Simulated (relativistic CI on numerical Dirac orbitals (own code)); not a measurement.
**Bh63+: sensitivity of the levels to the model**

Base calculation: Dirac-Coulomb-Breit CI, orbitals from a KLI potential per configuration, a model potential for QED, unscaled Slater integrals.

Configuration list (outside the closed core [Ar] 3d10): 4s2.4p6.4d8, 4s2.4p6.4d7.4f, 4s2.4p5.4d9, 4s2.4p5.4d8.4f, 4s.4p6.4d9, 4s.4p6.4d8.4f, 4s2.4p6.4d7.5s, 4s2.4p6.4d6.4f.5s, 4s2.4p6.4d7.5p, 4s2.4p5.4d8.5s, 4s2.4p6.4d7.5f, 4s2.4p6.4d6.5s.5p, 4p6.4d9.4f, 4s2.4p6.4d7.6p, 4s.4p6.4d8.5p, 4p6.4d9.5p, 4p6.4d10, 4p5.4d10.4f, 4p6.4d9.5s, 4p5.4d10.5s, 4p5.4d9.4f.5s. Double excitations out of closed p, d and f shells are left out; levels of such configurations are missing from the list, as are those of other unlisted configurations, and high levels can miss mixing partners.

The lowest level and the first level of each name with at least 55 % of one term (blank where a level has no safe partner in the second run):

| Level | Base (eV) | Shift (eV) |
| --- | --- | --- |
| 4s2.4p6.4d8 3F_4 | 0.000 | 0.000 |
| 4s2.4p6.4d8 1S_0 | 21.577 | -0.004 |
| 4s2.4p6.4d8 3F_3 | 119.208 | -0.002 |
| 4s2.4p6.4d8 3P_1 | 129.037 | -0.002 |
| 4s2.4p6.4d8 1G_4 | 129.095 | -0.002 |
| 4s2.4p6.4d8 3F_2 | 243.635 | -0.004 |
| 4s2.4p6.4d7.4f 3D°_1 | 359.680 | +2.472 |
| 4s2.4p6.4d7.4f 3P°_0 | 367.343 | +2.484 |
| 4s2.4p5.4d9 3F°_4 | 438.594 | +0.777 |
| 4s2.4p6.4d7.4f 5D°_0 | 473.376 | +2.471 |

At this charge energies of transitions that change n are usually good to better than 1 %, and those within a shell (Δn = 0) to a few per cent.

**Question.** One thing was changed in a second run, which moved the levels as shown. Which?
A. configuration mixing switched off
B. one mean potential for all configurations
C. P86 correlation estimate
D. QED terms removed
E. Breit term removed

**Answer.** C. P86 correlation estimate. A correlation estimate moves all levels of a configuration together before mixing; mixed levels move by a weighted share.

LS names give the leading component of a level, which can be under half, so a name can repeat, a term be missing and a line seem to break the LS rules.

Cost: of two timed runs behind this, the shorter took 2 s of wall time and the longer 2.1 s, on one thread of Intel Xeon 6975P-C (Granite Rapids). The hosts were shared with other jobs, which can slow a run.
